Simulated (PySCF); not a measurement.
Screening by computed properties: pick the candidate that meets the target.

All species are isolated and taken at one optimised geometry, non-relativistic unless stated. Electronic properties by PySCF.

The conformers computed, where there is a choice (atom-mapped SMILES and torsion angles):
- `[F:1][CH:2]([F:3])[C@H:4]1[CH:5]=[CH:6][CH2:7][O:8]1`: F1–C2–C4–C5 -41°
- `[F:1][CH:2]([F:3])[O:4][C@:5]12[CH2:6][C@H:7]1[CH2:8]2`: F1–C2–O4–C5 161°, C2–O4–C5–C6 -93°
- `[F:1][CH2:2][C:3]1=[CH:4][CH2:5][O:6][C@H:7]1[F:8]`: F1–C2–C3–C4 6°
- `[CH2:1]=[CH:2][SiH2:3][NH:4][C:5]([CH3:6])=[O:7]`: C1–C2–Si3–N4 24°, C2–Si3–N4–C5 180°, Si3–N4–C5–C6 -179°
- `[F:1][CH:2]([F:3])/[CH:4]=[CH:5]/[C@@H:6]1[CH2:7][O:8]1`: F1–C2–C4–C5 3°, C4–C5–C6–C7 61°

(1) Wanted: electronic spatial extent ⟨r²⟩ about the centre of nuclear charge between 900 bohr² and 1000 bohr² (wB97X-D/def2-SVPD) and dipole moment below 3 D (wB97X-D/def2-SVPD), at GFN2-xTB geometries. Which candidate meets both?
A. `FC(F)O[C@]12C[C@H]1C2`
B. `FCC1=CCO[C@H]1F`
C. `C=C[SiH2]NC(C)=O`
D. `FC(F)[C@H]1C=CCO1`

(2) Wanted: lowest singlet excitation below 6.6 eV (TDDFT wB97X-D/def2-SVPD) and smallest rotational constant below 1 GHz (GFN2-xTB), at GFN2-xTB geometries. Which candidate meets both?
A. `FC(F)/C=C/[C@@H]1CO1`
B. `FC(F)[C@H]1C=CCO1`
C. `FC(F)O[C@]12C[C@H]1C2`
D. `C=C[SiH2]NC(C)=O`
E. `FCC1=CCO[C@H]1F`

Answers

(1) B. Computed values:
| species | electronic spatial extent ⟨r²⟩ about the centre of nuclear charge | dipole moment |
| --- | --- | --- |
| FC(F)[C@H]1C=CCO1 | 866 bohr² | 1.86 D |
| FCC1=CCO[C@H]1F | 954 bohr² | 1.46 D |
| FC(F)O[C@]12C[C@H]1C2 | 1013 bohr² | 2.80 D |
| C=C[SiH2]NC(C)=O | 1202 bohr² | 3.81 D |

(2) D. Computed values:
| species | lowest singlet excitation | smallest rotational constant |
| --- | --- | --- |
| C=C[SiH2]NC(C)=O | 5.80 eV | 0.968 GHz |
| FC(F)[C@H]1C=CCO1 | 6.52 eV | 1.481 GHz |
| FC(F)/C=C/[C@@H]1CO1 | 6.64 eV | 0.877 GHz |
| FCC1=CCO[C@H]1F | 7.10 eV | 1.170 GHz |
| FC(F)O[C@]12C[C@H]1C2 | 7.65 eV | 1.120 GHz |

Time and hardware: 5 timed runs behind this (TDDFT wB97X-D/def2-SVPD; inputs of 14 to 16 atoms) needed 27 to 83 s of wall time each (median 42 s), on one thread of Arm Neoverse N1 (where recorded). Some hosts were shared, so the times are rough.
